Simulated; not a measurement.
The numbers below are computed, except where a source is named.
All-electron atom: Bk2+ in [Rn] 5f9.

Level of theory: scalar-relativistic Kohn-Sham, exchange-only r2SCAN, spin-polarised, spherical densities, finite nucleus; open shells are filled with parallel spins first (spin-orbit coupling, left out, can overturn this in heavy ions); meta-GGA in the generalised Kohn-Sham scheme; Fermi nuclear charge, rms radius 5.82 fm (estimated from 0.836 A^(1/3) + 0.57 fm) (a radial shooting solver on a logarithmic mesh with Libxc functionals).

Energy parts (Ry):
part                    energy
total              -64090.4994
kinetic             77096.1991
electron-nucleus  -163744.6210
Hartree             23585.4033
exchange            -1027.4808

Orbitals (lengths in bohr, moments of r in powers of bohr; r(max) is where P^2 peaks):
orbital  occ.  eigenvalue (Ry)      <r^2>    r(max)
1s down     1        -9717.706  0.0002247  0.007358
1s up       1        -9717.706  0.0002247  0.007358
2s down     1        -1858.442   0.003331   0.04442
2s up       1        -1858.442   0.003331   0.04442
2p up       3        -1514.189   0.003069   0.03857
2p down     3        -1514.189   0.003069   0.03857
3s up       1        -479.0287    0.02133    0.1261
3s down     1        -478.9631    0.02133    0.1261
3p up       3        -384.3394    0.02339    0.1302
3p down     3        -384.2700    0.02339    0.1302
3d up       5        -308.4496    0.01960    0.1069
3d down     5        -308.3969    0.01959    0.1069
4s up       1        -127.1032    0.09728    0.2802
4s down     1        -127.0721    0.09732    0.2802
4p up       3        -96.12545     0.1150    0.3018
4p down     3        -96.10567     0.1151    0.3018
4d up       5        -67.07295     0.1249    0.3045
4d down     5        -67.04776     0.1249    0.3045
4f up       7        -37.19361     0.1204    0.2624
4f down     7        -37.13866     0.1203    0.2625
5s up       1        -29.68200     0.4084    0.5765
5s down     1        -29.48586     0.4058    0.5752
5p up       3        -19.95923     0.5221    0.6424
5p down     3        -19.68635     0.5184    0.6405
5d up       5        -10.18204     0.7112    0.7184
5d down     5         -9.85031     0.7076    0.7158
6s up       1         -5.14674      1.981     1.217
6s down     1         -4.86964      2.044     1.224
6p up       3         -2.82907      3.087     1.466
6p down     3         -2.64468      3.235     1.484
5f up       7         -1.30619      1.786    0.8951
5f down     2         -0.99389      2.043    0.8961

The highest occupied level is 5f down at -13.523 eV. Spin moment in Bohr magnetons: 5. For comparison, the ionisation energy in NIST's Atomic Spectra Database is 21.6 eV (semi-empirical). In exact Kohn-Sham theory the highest level is minus the ionisation energy, but local and semilocal functionals leave it too shallow, through self-interaction and a potential that decays too fast; potentials with the right tail come closer.

The run behind this took 0.4 s of wall time on one thread (processor not recorded).
